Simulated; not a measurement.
Reaction (formal exchange of groups at the Se–Si bond): `N[SiH](F)[SeH]` + `CNC` → `CNC[SeH]` + `N[SiH2]F`

Program: an electronic-structure code. Geometries: PBE0-D4/def2-TZVP. ΔE: electronic, gas phase. CCSD(T)/CBS is the MP2 limit (def2-TZVPP, def2-QZVPP) plus CCSD(T) − MP2 in def2-TZVPP, frozen cores. Functionals use def2-TZVPP. For Se outer-core shells are correlated without core-valence functions, which leaves a few kJ/mol of doubt a bond. Scalar relativity is left out up to krypton. One conformer a species, not always the lowest.

| species | r2SCAN-D4 energy (Eh) |
| --- | --- |
| `N[SiH](F)[SeH]` | -2848.15417 |
| `CNC` | -135.12984 |
| `CNC[SeH]` | -2536.67092 |
| `N[SiH2]F` | -446.57091 |

(1) Work out ΔE.

Largest T1 diagnostic among the species: 0.011.

## Answers

(1) ΔE = (-2536.67092) + (-446.57091) − (-2848.15417) − (-135.12984) = 0.04218 Eh = +26.5 kcal/mol. CCSD(T)/CBS gives +25.3 kcal/mol.

In def2-TZVPP, CCSD(T) changes the Hartree–Fock value by −1.4 kcal/mol (the triples alone add −0.3 kcal/mol) and MP2 changes it by −1.0 kcal/mol. From PBE to PBE0 (25 % exact exchange), in def2-TZVPP and without D4, ΔE moves by +1.0 kcal/mol.

Wall-clock times of runs on species here (7 to 11 atoms): PBE0-D4/def2-TZVPP single point (4 runs), 1.8 to 2.8 s each; PBE0-D4/def2-TZVP vibrational analysis (3 runs), 43 to 99 s each. They ran on 2 to 4 threads of Intel Xeon Platinum 8375C (where recorded). Some hosts were shared, so the times are rough. The program was a development build.
